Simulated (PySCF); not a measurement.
Input of a run (PBE0-D3(BJ)/def2-SVP geometry optimisation, gas phase, def2 core potentials past Kr (PySCF 2.14.0)), started from a GFN2-xTB structure with every atom displaced at random (by about 0.03 Å):
```
{"job": {"xc": "PBE0", "basis": "def2-SVP", "d3": "d3bj", "grid": 1, "maxiter": 30, "shake": 0.03, "kind": "geom"}, "charge": 0, "multiplicity": 1}
Au     1.620810    -0.999770    -1.315150
S      1.834160    -1.104600     0.972820
P      0.073750    -0.082200     0.989450
C     -1.247670    -0.895380     0.322080
C     -0.265670     0.126620     2.751980
C      0.142470     1.641120     0.338680
H     -2.214440    -0.430480     0.727300
H     -1.280560    -1.932990     0.621140
H     -1.352270    -0.830090    -0.697500
H     -1.194130     0.691080     2.947050
H     -0.366630    -0.846680     3.270280
H      0.583220     0.686420     3.275080
H      0.031480     1.636800    -0.771690
H      1.028910     2.118370     0.683140
H     -0.713070     2.147350     0.735400
C      0.973880    -0.546120    -3.281490
F     -0.305170    -0.992250    -3.566780
F      1.685200    -1.120450    -4.289380
F      0.902970     0.726690    -3.627800
```

Output (energies in Eh, forces in Eh/bohr):
```
step   0  E = -1331.40631230  max force = 0.080139
step   1  E = -1331.43157052  max force = 0.021714
step   2  E = -1331.43538428  max force = 0.006934
step   3  E = -1331.43634443  max force = 0.003345
step   4  E = -1331.43674089  max force = 0.003662
step   5  E = -1331.43695205  max force = 0.002577
step   6  E = -1331.43712968  max force = 0.001651
step   7  E = -1331.43718463  max force = 0.001432
step   8  E = -1331.43725522  max force = 0.001484
step   9  E = -1331.43728301  max force = 0.001041
step  10  E = -1331.43730045  max force = 0.000426
step  11  E = -1331.43731076  max force = 0.000387
optimisation converged
```

Question: Summarise the run.

Answer: The energy falls by 0.844 eV over 12 energy and gradient evaluations, the largest force component goes from 0.0801 to 3.9e-04 Eh/bohr, and the atoms move by 0.329 Å rms after alignment. The bond that changes most is P3–C4 (ends: phosphorus bonded to 3 C and S; carbon bonded to P and 3 H), which lengthens by 0.122 Å. Bonds longer at the end by more than 0.005 Å: 7 of 18; shorter: 9. Among the angles that change most is S2–Au1–C16, from 163.9° to 178.6°. Among the dihedrals that turn most is S2–P3–C6–H13, from 85° to 62°. The energy never rose by more than 1e-6 Eh on the way. The first step brought 81 % of the lowering.

Question: What are the final bond lengths?

Answer: Au1–S2 2.417 Å, Au1–C16 2.039 Å, S2–P3 2.006 Å, P3–C4 1.811 Å, P3–C5 1.811 Å, P3–C6 1.810 Å, C4–H7 1.100 Å, C4–H8 1.099 Å, C4–H9 1.099 Å, C5–H10 1.100 Å, C5–H11 1.099 Å, C5–H12 1.099 Å, C6–H13 1.100 Å, C6–H14 1.099 Å, C6–H15 1.100 Å, C16–F17 1.355 Å, C16–F18 1.347 Å, C16–F19 1.354 Å. Numbering counts from 1 in the input's order; the species is `C[P+](C)(C)[S-]->[Au][C](F)(F)F` (Au(SPMe3)(CF3)).

The run used 211 basis functions and 84 SCF cycles in all.

Whether it is a minimum is left open (no frequencies).

The PBE0-D3(BJ)/def2-SVP geometry optimisation behind this (19 atoms in its input) needed 7.4 min of wall time on one thread of Arm Neoverse V1, with a peak memory of 1.1 GiB. The host was shared with other jobs.
